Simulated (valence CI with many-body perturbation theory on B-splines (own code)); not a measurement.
## Og13+: key properties

Method: configuration interaction combined with many-body perturbation theory (CI+MBPT): five valence electrons over a frozen Dirac-Fock core [Rn] 5f14, a basis of 7 s, 7 p, 8 d, 6 f, 4 g, 1 h functions for each j, with the one-electron correlation potential Σ1 (screened to all orders), the two-electron term Σ2, the three-electron term Σ3, Breit, model QED; selected single and double excitations, second order for the rest, scaled by the run's own slope (own B-spline code, finite nucleus).

No measured levels were compared; by estimate terms of the open shell hold to 2 to 4 % of their energy, and close levels can change places. Among the levels kept, up to 520 cm⁻¹ of a level comes from second order outside the variational space, and about a tenth of that is noise between levels of different J, which matters for small intervals. Only levels of the ground parity were solved; by the run's estimate the other parity begins above the list, which can be wrong where configurations are misplaced. The start configuration was taken from a lighter ion of the sequence.

Levels are named by their leading jj configuration (3d3/2^4 stands for four electrons in 3d with j = 3/2), which in mixed levels can hold well under half, so a name can repeat and another be missing.

Rates and lifetimes use the calculated energies. Strong lines usually hold to 10 to 20 %, long lifetimes can be off by a factor of two.

Problem. What is the ground level?

Solution. (6d3/2^4 6d5/2) J=5/2, composition 26 % 6d⁵ ⁴P + 23 % 6d⁵ ²D + 16 % 6d⁵ ²F, g = 1.313.

Problem. How well does LS coupling describe the low levels?

Solution. Among the lowest 20 levels the leading LS term, summed over configurations, holds 48 % on average. For single configurations the figures are 48 % in LS and 95 % in jj coupling. Terms mix most in the J = 5/2 level at 0.0 cm⁻¹, where the leading one holds 26 %.

Problem. What is the ionisation energy?

Solution. 224.79 eV.

Time and hardware: the run behind this needed 4.3 min on one thread of Arm Neoverse V2. The host was shared with other jobs.
